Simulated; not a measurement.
Mulliken charges of C3H3IS, SMILES `C=C=C(S)I` from B3LYP/def2-TZVPP (PBE0-D4/def2-TZVP geometry).

```tsv
atom	x (Å)	y (Å)	z (Å)	charge (e)
C1	0.276	1.330	0.856	-0.209
C2	0.068	0.369	0.003	0.049
C3	-0.140	-0.593	-0.838	-0.140
S4	-0.362	-2.298	-0.485	-0.092
I5	-0.242	-0.183	-2.891	0.033
H6	1.282	1.615	1.152	0.127
H7	-0.549	1.883	1.297	0.127
H8	-0.241	-2.181	0.850	0.106
```

Task: By hand: the dipole of these point charges (1 e Å = 4.8032 D).

Result: Σ q r = (0.058, 0.242, 0.289) e Å, of length 0.381 e Å = 1.83 D.

Task: How does the dipole of the full density compare? (Best estimate.)

Result: The calculation gave: (0.049, 0.150, 0.342) e Å, 1.81 D; the point charges give 1.01 times that, at 16° from its direction.

Point charges leave out the atoms' own dipoles, such as those of lone pairs, and Mulliken's split depends on the basis, so the close match here is no proof of good charges.

B3LYP here is the variant with VWN-RPA as its local correlation; programs differ in this.

Wall-clock times of runs on this molecule (8 atoms): PBE0-D4/def2-TZVPP single point, 3.1 s; PBE0-D4/def2-TZVP relaxation, 33 s; PBE0-D4/def2-TZVP vibrational analysis, 2.5 min. They ran on 4 threads of Arm Neoverse V1. The hosts were shared, and the program was a development build.
